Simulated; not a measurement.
At1.5+, configuration [Hg] 6p3.5 (fractional occupations, a model configuration).

All-electron calculation, Dirac Kohn-Sham, PBE, spin-unpolarised, spherical densities, finite nucleus; open shells are shared between the two j in proportion to 2j + 1; Fermi nuclear charge, rms radius 5.5391 fm. Program: a radial shooting solver on a logarithmic mesh with Libxc functionals.

Energy parts (hartree):
total: -22918.8299
kinetic: 27019.9147
electron-nucleus: -58239.1760
Hartree: 8715.5773
exchange-correlation: -415.1460

Orbitals (lengths in bohr, moments of r in powers of bohr; <r^-3> diverges for s and p1/2; r(90%) holds 90 % of the orbital's charge):
orbital	occ.	eigenvalue (hartree)	<r>	<1/r>	r(90%)	<r^-3>	small-component weight
1s1/2	2	-3516.369	0.01529	107.1	0.0281	-	1.06e-01
2s1/2	2	-637.3469	0.06359	26.67	0.100	-	2.46e-02
2p1/2	2	-613.2647	0.05196	26.64	0.0872	-	2.48e-02
2p3/2	4	-517.7274	0.06126	20.80	0.0995	26570	2.15e-02
3s1/2	2	-155.8688	0.1653	9.767	0.244	-	8.34e-03
3p1/2	2	-144.8842	0.1559	9.680	0.235	-	8.30e-03
3p3/2	4	-123.3477	0.1728	8.149	0.259	6370	7.36e-03
3d3/2	4	-105.3444	0.1498	8.051	0.233	1123	7.25e-03
3d5/2	6	-100.8151	0.1548	7.719	0.239	901.5	7.00e-03
4s1/2	2	-37.09487	0.3632	4.162	0.521	-	2.92e-03
4p1/2	2	-32.26032	0.3632	4.054	0.527	-	2.82e-03
4p3/2	4	-26.88224	0.3983	3.526	0.576	1601	2.46e-03
4d3/2	4	-19.01670	0.4000	3.334	0.595	258.9	2.26e-03
4d5/2	6	-18.01363	0.4110	3.218	0.610	202.8	2.17e-03
4f5/2	6	-7.76513	0.4149	2.906	0.653	46.53	1.81e-03
4f7/2	8	-7.52647	0.4208	2.861	0.662	43.94	1.78e-03
5s1/2	2	-7.33285	0.7896	1.769	1.12	-	8.35e-04
5p1/2	2	-5.60396	0.8348	1.652	1.20	-	7.46e-04
5p3/2	4	-4.50866	0.9203	1.458	1.32	322.5	6.30e-04
5d3/2	4	-2.04443	1.100	1.199	1.63	38.13	4.43e-04
5d5/2	6	-1.90003	1.136	1.156	1.69	29.24	4.17e-04
6s1/2	2	-1.18696	1.907	0.6815	2.74	-	1.59e-04
6p1/2	1.16667	-0.78219	2.224	0.5774	3.24	-	1.15e-04
6p3/2	2.33333	-0.65120	2.493	0.5081	3.64	37.46	9.08e-05

The highest occupied level is 6p3/2 at -17.720 eV. The density falls to 0.001 e/bohr^3 at r = 4.18 bohr. The electron density at the nucleus is 3.504e+06 e/bohr^3. Summed over all electrons, <r^2> = 58.94 bohr^2, which gives a Langevin (diamagnetic) susceptibility term of -46.7 x 10^-6 cm^3/mol.

Run time: the calculation behind this needed 0.19 s of wall time on one thread (processor not recorded).
